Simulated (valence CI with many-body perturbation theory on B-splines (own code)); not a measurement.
**Ladder of approximations for Sg⁴¹⁺**

Computed by configuration interaction combined with many-body perturbation theory (CI+MBPT): five valence electrons over a frozen Dirac-Fock core [Kr] 4d10 4f14, a basis of 9 s, 9 p, 8 d, 6 f, 3 g, 1 h functions for each j, with the one-electron correlation potential Σ1 (screened to all orders), the two-electron term Σ2, the three-electron term Σ3, Breit, model QED; selected single and double excitations, second order for the rest (own B-spline code, finite nucleus).

No measured spectrum was set against this ion. As an estimate, large intervals hold to a few tenths of a per cent, small ones and those within an open d or f shell to about a per cent. The list stops below the first excitations out of the core. The start configuration was taken from a lighter ion of the sequence.

Each rung adds one term. CI alone is the Dirac-Coulomb CI over the frozen core; QED comes last and gives the full result, which names the levels. Energies are above (5s^2 5p1/2^2 5p3/2) J=3/2 on the same rung, in eV.

Levels are named by their leading jj configuration (3d3/2^4 stands for four electrons in 3d with j = 3/2), which in mixed levels can hold well under half, so a name can repeat and another be missing.

```tsv
Level	CI alone
(5s^2 5p1/2^2 5d3/2) J=3/2	150.04
(5s^2 5p1/2 5p3/2^2) J=3/2	178.26
(5s^2 5p1/2 5p3/2^2) J=5/2	182.51
(5s^2 5p1/2^2 5d5/2) J=5/2	188.07
(5s^2 5p1/2 5p3/2^2) J=1/2	188.22
(5s 5p1/2^2 5p3/2^2) J=5/2	277.20
(5s 5p1/2^2 5p3/2^2) J=1/2	289.77
(5s 5p1/2^2 5p3/2^2) J=3/2	291.18
```

(1) What do these energies become with core correlation, Breit and QED?

(2) How does the ionisation energy move along the ladder, and which term matters most?

Results:

(1) (5s^2 5p1/2^2 5d3/2) J=3/2 149.68 (-0.358); (5s^2 5p1/2 5p3/2^2) J=3/2 178.20 (-0.055); (5s^2 5p1/2 5p3/2^2) J=5/2 182.30 (-0.214); (5s^2 5p1/2^2 5d5/2) J=5/2 187.00 (-1.073); (5s^2 5p1/2 5p3/2^2) J=1/2 187.85 (-0.370); (5s 5p1/2^2 5p3/2^2) J=5/2 276.90 (-0.299); (5s 5p1/2^2 5p3/2^2) J=1/2 288.87 (-0.906); (5s 5p1/2^2 5p3/2^2) J=3/2 289.79 (-1.394).

(2) CI alone 1580.2, + Σ1 1582.5, + Σ2 1583.7, + Σ3 1583.4, + Breit 1582.1, + QED 1581.8 eV. The largest step is Σ1, 2.4 eV.

The run behind this needed 1.7 min on one thread of Intel Xeon 6975P-C (Granite Rapids). The host was shared, so the time is rough.
